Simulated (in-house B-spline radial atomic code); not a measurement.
## Ionising Cm III (Cm2+) with different functionals

Computed with a B-spline radial code for spherical atoms: scalar-relativistic (spin-free X2C) Hamiltonian, Fermi nucleus of rms radius 5.81532 fm, spin-polarised at highest spin, spherical fractional occupations for the functionals, the average over the highest-spin determinants for Hartree-Fock. The ionisation energy is the difference of two self-consistent energies, [Rn] 5f8 → [Rn] 5f7, without Breit or QED terms; ε is the level of the shell that loses the electron (its least bound occupied spin orbital). There is no spin-orbit coupling in this Hamiltonian.

Hybrids are left out here: with spherical fractional occupations of an open shell their exact exchange keeps a self-interaction that integer-occupation calculations don't have.

```
           method          rung  ΔSCF (eV)  -ε(5f) (eV)
     Hartree-Fock  Hartree-Fock      16.79        19.40
         LDA VWN5           LDA      21.62        15.10
         LDA PW92           LDA      21.62        15.10
LDA exchange-only           LDA      19.70        13.29
              PBE           GGA      21.17        14.69
           PBEsol           GGA      21.26        14.75
             BLYP           GGA      21.08        14.61
             RPBE           GGA      21.09        14.61
             PW91           GGA      21.28        14.79
             BP86           GGA      21.34        14.83
             AM05           GGA          ?            ?
             OLYP           GGA      21.24        14.71
             TPSS      meta-GGA      20.79        14.33
             SCAN      meta-GGA      20.50        14.14
           r2SCAN      meta-GGA          ?            ?
          revTPSS      meta-GGA      20.78        14.32
```

(1) What does r2SCAN give?

(2) What does AM05 give?

(3) How do they compare with the NIST value?

Answers

(1) ΔSCF 20.02 eV, and -ε(5f) = 13.63 eV.

(2) ΔSCF 21.29 eV, and -ε(5f) = 14.78 eV.

(3) NIST lists 20.1 eV ± 0.4 (semi-empirical, ground level to ground level). Errors run from -3.31 to +1.52 eV; r2SCAN is closest (-0.08 eV), though others lie within the uncertainty of it, and part of that can be cancellation, since the calculations leave out spin-orbit coupling, Breit-QED terms, multiplet and fine-structure energies. Hartree-Fock also lacks correlation.

Cost: 16 timed runs behind this took 0.31 to 0.55 s of wall time each (median 0.35 s), on one thread (processor not recorded).
